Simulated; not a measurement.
Reactions of CH₇AlOSi₂ (`[SiH3][SiH]1O[CH2][AlH]1`).

Gas-phase electronic energies from the program, PBE0-D4/def2-TZVP geometries. CCSD(T)/CBS adds triple-zeta CCSD(T) − MP2 to the extrapolated MP2 energy (def2 sets, frozen cores). This one scheme is used for every species, atoms too. DFT in def2-TZVPP. No spin–orbit coupling; open shells (•) take unrestricted orbitals. Spin–orbit coupling would lower the free atoms: a little for Al, C, O, Si. For Br, Ga, Mg outer-core shells are correlated without core-valence functions, so the limit isn't a true one: a few kJ/mol of doubt a bond, and 10 to 20 or more in all where bonds break to atoms. Scalar relativity is left out up to krypton. Each species was taken in one conformer, which may not be the lowest.

| reaction | ωB97M-V (eV) | ωB97X-V (eV) | CCSD(T)/CBS(def2) (eV) |
| --- | --- | --- | --- |
| `[SiH3][SiH]1O[CH2][AlH]1` + `COBF` → `COB[SiH3]` + `F[SiH]1O[CH2][AlH]1` | 0.26 | 0.27 | 0.25 |
| `[SiH3][SiH]1O[CH2][AlH]1` → Al• + C• + 7 H• + O• + 2 Si• | 39.69 | 40.01 | 39.71 |
| `[SiH3][SiH]1O[CH2][AlH]1` + `[OH][Al]([OH])[Br]` → `[CH2]1O[SiH2][AlH]1` + `[OH][Al]([Br])[O][SiH3]` | -1.08 | -1.04 | -1.06 |
| `[SiH3][SiH]1O[CH2][AlH]1` → `[CH2]1O[SiH2][AlH]1` + `[SiH2]` | 2.41 | 2.60 | 2.50 |
| `[SiH3][SiH]1O[CH2][AlH]1` → `[CH2]1[AlH][O][SiH2][SiH2]1` | -3.50 | -3.42 | -3.51 |
| `[SiH3][SiH]1O[CH2][AlH]1` + `C#C[SiH2]S` → `C#C[SiH2]S[SiH3]` + `[CH2]1O[SiH2][AlH]1` | -0.66 | -0.61 | -0.63 |
| `[SiH3][SiH]1O[CH2][AlH]1` + H–F → `F[SiH]1O[CH2][AlH]1` + SiH₄ | -1.58 | -1.54 | -1.48 |
| `[SiH3][SiH]1O[CH2][AlH]1` + `[SiH3][GaH][SH]` → `[SiH3][S][GaH][SiH3]` + `[CH2]1O[SiH2][AlH]1` | -0.58 | -0.54 | -0.57 |
| `[SiH3][SiH]1O[CH2][AlH]1` → `O=C[SiH2][SiH2][AlH2]` | 0.89 | 0.86 | 0.86 |
| `[SiH3][SiH]1O[CH2][AlH]1` + `[OH][Mg][Cl]` → `[SiH3][O][Mg][Cl]` + `[CH2]1O[SiH2][AlH]1` | -1.20 | -1.16 | -1.20 |

Largest T1 diagnostic: 0.018, for Al•.

Wall times of runs on species here (2 to 12 atoms): PBE0-D4/def2-TZVPP single point (18 runs), 0.15 to 7.5 s each; B97M-V/def2-TZVPP single point (14 runs), 0.45 to 18 s each; wB97X-V/def2-TZVPP single point (18 runs), 0.4 to 18 s each; PBE0-D4/def2-TZVP relaxation (18 runs), 0.76 s to 2.9 min each; CCSD(T)/def2-TZVPP single point (18 runs), 0.25 s to 5.1 min each; PBE0-D4/def2-TZVP vibrational analysis (14 runs), 0.9 s to 3.5 min each. They ran on 2 to 4 threads of various AMD EPYC, Arm Neoverse and Intel Xeon processors (where recorded). Some hosts were shared, so the times are rough. The program was a development build.
